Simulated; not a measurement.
Reaction (ligand exchange at the Si–C bond): `NC(N)(O)[SiH3]` + `CN[SiH2]Cl` → `CN([SiH3])[SiH2]Cl` + `NC(N)O`

Calculated with an electronic-structure code (gas phase, PBE0-D4/def2-TZVP geometries, no zero-point term in ΔE). CCSD(T)/CBS adds triple-zeta CCSD(T) − MP2 to the extrapolated MP2 energy (def2 sets, frozen cores). DFT in def2-TZVPP. B3LYP here is the variant with VWN-RPA as its local correlation; programs differ in this. One conformer a species, not always the lowest.

Question: Is it downhill or uphill in electronic energy at CCSD(T)/CBS, and by how much? (Best estimate.)

Answer: Computed: Downhill: ΔE = -20.0 kcal/mol.

Question: What do these levels give: r2SCAN-D4, ωB97X-V, ωB97M-V, B2PLYP, PBE0, B3LYP, CCSD/def2-TZVPP, CCSD(T)/def2-TZVPP, HF/def2-QZVPP, MP2/def2-QZVPP, HF/CBS(def2), CCSD/CBS(def2)? (Best estimate.)

Answer: the program gave: r2SCAN-D4 -18.2, ωB97X-V -19.3, ωB97M-V -19.2, B2PLYP -19.8, PBE0 -17.9, B3LYP -18.6, CCSD/def2-TZVPP -20.9, CCSD(T)/def2-TZVPP -20.3, HF/def2-QZVPP -23.6, MP2/def2-QZVPP -21.1, HF/CBS(def2) -23.7, CCSD/CBS(def2) -20.6 kcal/mol.

Largest T1 diagnostic among the species: 0.012.

In def2-TZVPP, CCSD(T) changes the Hartree–Fock value by +3.0 kcal/mol (the triples alone add +0.6 kcal/mol) and MP2 changes it by +2.2 kcal/mol. From PBE to PBE0 (25 % exact exchange), in def2-TZVPP and without D4, ΔE moves by −2.1 kcal/mol.

Wall times of runs on species here (10 to 13 atoms): PBE0-D4/def2-TZVPP single point (4 runs), 1.7 to 3.6 s each; PBE0-D4/def2-TZVP vibrational analysis (3 runs), 78 s to 2.5 min each. They ran on 2 to 4 threads of various AMD EPYC and Arm Neoverse processors (where recorded). Some hosts were shared, so the times are rough. The program was a development build.
